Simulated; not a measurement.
A geometry optimisation was started from the structure below. WO2(OH)2, start shape: square planar.

```xyz
7

W     -0.4312    -0.4312     0.0000
O      1.9404    -0.4312     0.0000
H      2.3503    -0.4312     0.8791
O     -0.4312     1.9404     0.0000
H     -0.4312     2.3503    -0.8791
O     -2.5657    -0.4312     0.0000
O     -0.4312    -2.5657     0.0000
```
Charge 0, spin multiplicity 1.

The numbers are results of PBE/def2-TZVP with def2 ECPs, restricted as run, not measurements.

After 20 energy evaluations the energy has fallen by 1076.8 kJ/mol and the intended bonds are there, in a shape that is tetrahedral. The end point (C2): minimum.

Final geometry:
```xyz
7

W     -0.2511    -0.2507     0.0008
O      1.3071    -0.2901     1.0903
H      2.0494    -0.8915     0.9143
O     -0.2915     1.3042    -1.0935
H     -0.8911     2.0480    -0.9178
O     -1.6341    -0.2827     1.0335
O     -0.2885    -1.6369    -1.0276
```

Spin–orbit coupling is left out, which matters for heavy atoms. Bonds are judged by distance (1.2 times the sum of covalent radii, 1.32 for bridging hydrogen, 1.5 where pieces are held stiffly; atoms across a flat four-ring of two O, N, S or halogen bridges, and doubly bridged s-block atoms, are not joined).
